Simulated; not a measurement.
Program: an electronic-structure code.

The input (input.yaml):

```yaml
crystal:
  periodic: [false, false, false]
  atoms:
    - { symbol: Cl, position_ang: [-0.702243, -1.711859, 1.373189] }
    - { symbol: C, position_ang: [0.384644, -0.690353, 0.410713] }
    - { symbol: O, position_ang: [0.148941, -0.720345, -0.981928] }
    - { symbol: Si, position_ang: [-0.218961, 0.837298, -0.390423] }
    - { symbol: H, position_ang: [1.421533, -0.900301, 0.702242] }
    - { symbol: H, position_ang: [-1.65291, 1.194875, -0.308438] }
    - { symbol: H, position_ang: [-0.552243, -1.611859, 1.373189] }
magnetization:
  spin_polarized: true
basis:
  gaussian: { orbitals: def2-SVP }
hamiltonian:
  xc: pbe0
  dispersion: d4
neb:
  order_check: false
  images: 3
  f_tol: 0.05
  max_iterations: 8
  climbing: true
  final_atoms:
    - { symbol: Cl, position_ang: [-0.52065101, -1.59964137, 2.03566731] }
    - { symbol: C, position_ang: [-0.71605806, -0.06299255, 1.40829996] }
    - { symbol: O, position_ang: [0.60890887, -0.62322184, -1.22583286] }
    - { symbol: Si, position_ang: [-0.15199823, 0.51301533, -0.27737061] }
    - { symbol: H, position_ang: [1.48847879, -0.90695928, -0.9610143] }
    - { symbol: H, position_ang: [-1.37503107, 0.9196711, -1.01830476] }
    - { symbol: H, position_ang: [0.72765169, 1.6921296, -0.00704473] }
  initial_path: idpp
```

Command:

```bash
$ dft run input.yaml --threads 2 --pin off --max-ram 3072MiB --backend cpu --events-out ev --progress --plain --runs-dir out
```

**Question.** What happens when this is run, and what is wrong with the input?

**Answer.** The last atom was typed 0.18 Å from the first. The program accepted the input, but its numbers aren't properties of this system. The calculation hadn't finished when its time ran out.

```
WARN: NEB end point (image 0): max|allowed force component| = 4.255e3 eV/Å (the criterion of neb.relax_end_points is 1.000e-2). That is over neb.f_tol: it is no minimum, so the barrier can be far off. Relax it first
NEB end point (image 4): max|allowed force component| = 1.419e-2 eV/Å (the criterion of neb.relax_end_points is 1.000e-2)
NEB iter   1: max|band force component| = 9.320e0 eV/Å  barrier→ = 0.0000 eV  barrier← = 534.7891 eV  Δτ_max = 0.1878 Å  (957 SCF iters)
NEB iter   2: max|band force component| = 8.453e0 eV/Å  barrier→ = 0.0000 eV  barrier← = 534.7891 eV  Δτ_max = 0.2000 Å  (235 SCF iters)
NEB iter   3: max|band force component| = 5.152e0 eV/Å  barrier→ = 0.0000 eV  barrier← = 534.7891 eV  Δτ_max = 0.2000 Å  (161 SCF iters)
NEB iter   4: max|band force component| = 1.074e1 eV/Å  barrier→ = 0.0000 eV  barrier← = 534.7891 eV  Δτ_max = 0.0993 Å  (189 SCF iters)
NEB iter   5: max|band force component| = 6.212e0 eV/Å  barrier→ = 0.0000 eV  barrier← = 534.7891 eV  Δτ_max = 0.1982 Å  (143 SCF iters)
NEB iter   6: max|band force component| = 3.194e0 eV/Å  barrier→ = 0.0000 eV  barrier← = 534.7891 eV  Δτ_max = 0.2000 Å  (152 SCF iters)
NEB iter   7: max|band force component| = 5.070e0 eV/Å  barrier→ = 0.0000 eV  barrier← = 534.7891 eV  Δτ_max = 0.1001 Å  (152 SCF iters)
Error: SIGTERM received: run cancelled behind 539 evaluations of the mean field
```

Timing: the PBE0-D4/def2-SVP path search behind this (7 atoms in its input) was stopped at its time limit after 90 s of wall time on 2 threads of Arm Neoverse V2, with a peak memory of 0.25 GiB. The host was shared, and the program was a development build.
